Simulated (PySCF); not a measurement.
**Finite-field polarisability of O+ (oxygen, charge +1)**

[He] 2s2 2p3, high-spin 4S determinant. Calculation: PySCF 2.14, in x2c-QZVPPall with one added diffuse shell each of s, p, d, f type (8s5p4d3f1g, 73 functions); the spin-free X2C one-electron Hamiltonian (Gaussian nucleus). Frozen: 1s2. Energy changes in a uniform field (μhartree):

```json
{"axis": "x", "F (au)": "0.0087", "HF": "-99.310", "MP2": "-95.976", "CCSD": "-96.267", "CCSD(T)": "-96.367"}
{"axis": "x", "F (au)": "0.0174", "HF": "-397.280", "MP2": "-383.965", "CCSD": "-385.129", "CCSD(T)": "-385.530"}
```

Question: Derive α along x at CCSD(T) from the two fields.

Answer: With ΔE = −αF²/2 − γF⁴/24, α = −(16 ΔE(F) − ΔE(2F))/(6F²) = 2.546 bohr³.

Question: And the mean polarisability at each level?

Answer: HF 2.624, MP2 2.536, CCSD 2.544, CCSD(T) 2.546 bohr³.
